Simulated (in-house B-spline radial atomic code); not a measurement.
Ionisation energies along the 67-electron series, configuration [Kr] 4d10 4f14 5s2 5p5, as differences of self-consistent energies. Dirac energy differences include first-order Breit, QED and recoil terms. NIST's values go from ground level to ground level; the uncertainty of those that are theory runs from under 0.1 % in few-electron ions to several per cent in heavy many-electron ones. Computed with a radial B-spline atomic code at the basis-set limit: Dirac-Hartree-Fock, average of the configuration, finite nuclei.

```csv
ion,configuration after,ionisation energy (eV),IE/(q+1)² (eV),Breit and QED recoil part (eV),tabulated value (eV),computed minus tabulated (eV)
Re8+,[Kr] 4d10 4f14 5s2 5p4,166.3,2.0535,-0.18525,165,1.3
Os9+,[Kr] 4d10 4f14 5s2 5p4,191.5,1.9155,-0.21077,190,1.5
Ir10+,[Kr] 4d10 4f14 5s2 5p4,218.1,1.8025,-0.23858,217,1.1
Pt11+,[Kr] 4d10 4f14 5s2 5p4,246.0,1.7082,-0.26868,245,1.0
Au12+,[Kr] 4d10 4f14 5s2 5p4,275.2,1.6283,-0.30111,275,0.2
Hg13+,[Kr] 4d10 4f14 5s2 5p4,305.7,1.5596,-0.33591,307,-1.3
Tl14+,[Kr] 4d10 4f14 5s2 5p4,337.5,1.4999,-0.37314,340,-2.5
Pb15+,[Kr] 4d10 4f14 5s2 5p4,370.5,1.4475,-0.41288,374,-3.5
Bi16+,[Kr] 4d10 4f14 5s2 5p4,404.9,1.4011,-0.4552,409,-4.1
Po17+,[Kr] 4d10 4f14 5s2 5p4,440.6,1.3598,-0.50016,444,-3.4
At18+,[Kr] 4d10 4f14 5s2 5p4,477.5,1.3227,-0.54785,481,-3.5
Rn19+,[Kr] 4d10 4f14 5s2 5p4,515.7,1.2893,-0.59834,520,-4.3
Fr20+,[Kr] 4d10 4f14 5s2 5p4,555.2,1.259,-0.65175,560,-4.8
```

Where a p, d or f electron is removed, the computed value is a mean over both j, so part of the spin-orbit splitting enters the gap to the tabulated one, beside averaging over terms, missing correlation and the tabulated value's own uncertainty.

Time and hardware: 26 timed runs behind this took 0.81 to 2.3 s of wall time each (median 1.4 s), on one thread (processor not recorded).
